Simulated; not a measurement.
Two isomers of C3H6AlNO: A = `C=C1[NH][AlH][CH2]O1`, B = `CO[C]1=N[CH2][AlH]1`.

Isolated molecules relaxed with PBE0-D4/def2-TZVP; ΔE leaves out vibrations. CCSD(T)/CBS adds triple-zeta CCSD(T) − MP2 to the extrapolated MP2 energy (def2 sets, frozen cores). DFT in def2-TZVPP. B3LYP here is the variant with VWN-RPA as its local correlation; programs differ in this. Close contacts that the SMILES don't draw, and that count in the energies: Al···N 2.39 Å in `CO[C]1=N[CH2][AlH]1`.

A:

```xyz
12

C     2.025    0.634    0.451
C     0.779    0.248    0.155
N     0.175    0.325   -1.093
Al   -1.492   -0.286   -1.093
C    -1.344   -0.688    0.820
O    -0.007   -0.273    1.136
H     2.666    1.051   -0.312
H     2.399    0.531    1.458
H     0.780    0.715   -1.796
H    -2.511   -0.374   -2.291
H    -1.439   -1.746    1.090
H    -2.029   -0.138    1.474
```

B:

```xyz
12

C     2.140    0.691    0.195
O     1.395   -0.042   -0.773
C     0.112   -0.238   -0.492
N    -0.452    0.193    0.579
C    -1.886   -0.189    0.591
Al   -1.539   -1.049   -1.145
H     3.155    0.753   -0.193
H     2.127    0.178    1.159
H     1.718    1.689    0.331
H    -2.115   -0.799    1.468
H    -2.521    0.699    0.643
H    -2.133   -1.887   -2.364
```

Problem. Which is lower in electronic energy at CCSD(T)/CBS, and by how much? (Estimate.)

Solution. Computed: A, by 140.7 kJ/mol.

Problem. Give E(B) − E(A) in kJ/mol with PBE0-D4, B3LYP-D4, r2SCAN-D4, CCSD(T)/def2-TZVPP, HF/def2-TZVPP, ωB97M-V, B3LYP. (Estimate.)

Solution. The program gave: PBE0-D4 144.8, B3LYP-D4 146.8, r2SCAN-D4 148.2, CCSD(T)/def2-TZVPP 137.4, HF/def2-TZVPP 150.9, ωB97M-V 143.7, B3LYP 142.7. None reverses the order clearly.

Largest T1 diagnostic: 0.014.

The D4 term adds +4.1 kJ/mol with B3LYP and +2.1 kJ/mol with PBE0; it sums over pairs of atoms, weighted by their polarisabilities, and B3LYP, whose exchange is more repulsive, gets the larger term. In def2-TZVPP, CCSD(T) changes the Hartree–Fock value by −13.5 kJ/mol (the triples alone add −4.7 kJ/mol) and MP2 changes it by −12.3 kJ/mol.

Wall times of runs on species here (12 atoms): PBE0-D4/def2-TZVPP single point (2 runs), 3.6 to 4.2 s each; B3LYP-D4/def2-TZVPP single point (2 runs), 6 to 6.5 s each; B97M-V/def2-TZVPP single point, 12 s; wB97M-V/def2-TZVPP single point (2 runs), 13 to 16 s each; PBE0-D4/def2-TZVP vibrational analysis, 4 min; CCSD(T)/def2-TZVPP single point (2 runs), 3.7 to 4.9 min each. They ran on 4 threads of Arm Neoverse V2. The hosts were shared with other jobs. The program was a development build.
